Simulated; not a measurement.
Values are calculated unless marked as measured or tabulated.
Problem. The table gives one normalised radial function P(r) = r R(r) (large component) of Po2+ in [Xe] 4f14 5d9.5 6s2 6p2.5 (r in bohr). Code: a radial shooting solver on a logarithmic mesh with Libxc functionals. Model: Dirac Kohn-Sham, PBE, spin-unpolarised, spherical densities, finite nucleus; open shells are shared between the two j in proportion to 2j + 1; Fermi nuclear charge, rms radius 5.5628 fm.

| r | P |
|---|---|
| 0.001993 | 0.0069 |
| 0.003145 | 0.0157 |
| 0.004922 | 0.0341 |
| 0.007765 | 0.0717 |
| 0.01215 | 0.1383 |
| 0.01918 | 0.2385 |
| 0.03026 | 0.3279 |
| 0.04736 | 0.2747 |
| 0.07471 | -0.0675 |
| 0.1179 | -0.4544 |
| 0.1845 | -0.1371 |
| 0.2911 | 0.6405 |
| 0.4556 | 0.1483 |
| 0.7189 | -1.0857 |
| 1.134 | -0.9692 |
| 1.775 | -0.2630 |
| 2.801 | -0.0192 |
| 4.419 | -0.0002 |
| 6.917 | 0.0000 |

Which n and l does it have? It may be an empty orbital.

Solution. n = 5, l = 1: the number of nodes gives n - l - 1 = 3, the rise at small r points to l (this Dirac orbital starts outside the nucleus as r^gamma with gamma = sqrt((l + 1)^2 - (Z/c)^2) = 1.90; the j = 3/2 orbital of l + 1 starts with the same power, but with a smaller coefficient, and then steepens), and the extent must fit the shell. The curve is that of 5p3/2; the two j differ most near the nucleus, where j = l - 1/2 has the larger amplitude, and in heavy atoms j = l - 1/2 is also the more compact. 5p3/2: eigenvalue -120.12 eV, 3 radial nodes at r = 0.0698, 0.199, 0.480 bohr, <r> = 0.944 bohr, 90 % of the charge inside 1.36 bohr.

Cost: the calculation behind this took 0.23 s on one thread (processor not recorded).
